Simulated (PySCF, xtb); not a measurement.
In(Cp) (C5H5In), SMILES [In+].c1cc[cH-]c1 (of its parts, which are bonded in the computed structure), neutral, multiplicity 1.

Harmonic wavenumbers (cm⁻¹) from xtb with GFN2-xTB at its own minimum, in rising order: 201, 201, 215, 547, 547, 736, 736, 747, 771, 771, 809, 809, 1032, 1032, 1068, 1068, 1183, 1212, 1401, 1401, 1430, 1430, 3040, 3040, 3057, 3057, 3069.

Q: What does B3LYP-D3(BJ)/def2-SVP in PySCF give at its own minimum? (Estimate from the structure and the level; the computed values follow.)

A: 162, 162, 297, 606, 606, 778, 778, 782, 843, 843, 894, 894, 1018, 1018, 1062, 1062, 1140, 1277, 1389, 1389, 1465, 1465, 3212, 3212, 3228, 3228, 3240. Paired by order, the mean absolute difference is 67 cm⁻¹ and the zero-point energies are 49.5 and 51.5 kcal/mol.
